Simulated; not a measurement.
The structure below was handed to an optimiser as a first guess. TeO(OH)2, start shape: trigonal planar.

```xyz
6

Te     0.4512     0.0000     0.2930
O      2.3306     0.0000     0.2930
O     -0.5929     1.8085     0.2930
H     -0.7979     2.1635    -0.5861
O     -0.5929    -1.8085     0.2930
H     -0.7979    -2.1635    -0.5861
```
Charge 0, spin multiplicity 1.

Question: Where does a relaxation with PBE-D3(BJ)/def2-TZVP with def2 ECPs, restricted take it?

Answer: After 11 energy evaluations the energy has fallen by 54.6 kcal/mol and the intended bonds are there, in a shape that is pyramidal, angles summing to 301°. The end point (Cs): minimum.

Final geometry:
```xyz
6

Te     0.3832     0.0000     0.9428
O      1.7484     0.0000    -0.2370
O     -0.7038     1.4971     0.2698
H     -0.3619     1.7124    -0.6228
O     -0.7038    -1.4971     0.2698
H     -0.3619    -1.7124    -0.6228
```

Bonds are judged by distance (1.2 times the sum of covalent radii, 1.32 for bridging hydrogen, 1.5 where pieces are held stiffly; atoms across a flat four-ring of two O, N, S or halogen bridges, and doubly bridged s-block atoms, are not joined).

The first relaxation and Hessian took roughly 40 core-seconds.
